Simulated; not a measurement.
Problem. The mean radii <r> (bohr) of the occupied orbitals of an atom or ion are listed with their occupations. Calculated with a radial shooting solver on a logarithmic mesh with Libxc functionals: Dirac Kohn-Sham, exchange-only PBE, spin-unpolarised, spherical densities, finite nucleus; Fermi nuclear charge, rms radius of each element as measured or else 0.836 A^(1/3) + 0.57 fm.

| orbital | occ. | <r> |
|---|---|---|
| 1s1/2 | 2 | 0.01143 |
| 2s1/2 | 2 | 0.04687 |
| 2p1/2 | 2 | 0.03718 |
| 2p3/2 | 4 | 0.04889 |
| 3s1/2 | 2 | 0.1198 |
| 3p1/2 | 2 | 0.1113 |
| 3p3/2 | 4 | 0.1302 |
| 3d3/2 | 4 | 0.1109 |
| 3d5/2 | 3 | 0.1163 |

Name the element and its charge. Open shells, if any, fill j = l - 1/2 first.

Solution. Z = 103, lawrencium, charge +78: Lr78+ in [Ar] 3d7. The 1s radius gives Z: for a bare nucleus <r> = (2 gamma + 1)/(2Z) with gamma = sqrt(1 - (Z/c)^2), 0.01126 bohr for Z = 103, and screening makes it slightly larger (0.01143 here). The occupations add up to 25, and the charge is Z minus that.

The run behind this took 0.06 s of wall time on one thread (processor not recorded).
